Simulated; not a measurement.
Question: These are the eigenvalues of the occupied orbitals of an atom or ion with whole-number occupations (hartree). Method: scalar-relativistic Kohn-Sham, PBEsol, spin-polarised, spherical densities, finite nucleus; Fermi nuclear charge, rms radius of each element as measured or else 0.836 A^(1/3) + 0.57 fm; computed with a radial shooting solver on a logarithmic mesh with Libxc functionals.

| orbital | eigenvalue |
|---|---|
| 1s up | -4987.603 |
| 1s down | -4985.944 |
| 2s up | -1220.467 |
| 2s down | -1217.725 |
| 2p up | -1067.860 |
| 2p down | -1064.770 |

Which element is it, and in what charge state? The configuration may be excited. Open shells, if any, are filled with parallel spins first.

Answer: Z = 95, americium, charge +87: Am87+ in [He] 2s2 2p4. The list shows which subshells hold electrons but not how many an open one holds; the 1s level, -4987.6 hartree, gives Z - s = 99.9 by -(Z - s)^2/2, which with screening and relativity narrows Z to a few neighbours, and the depths of the outer levels then fix element, charge and occupations together.

The run behind this took 0.08 s (wall time) on one thread (processor not recorded).
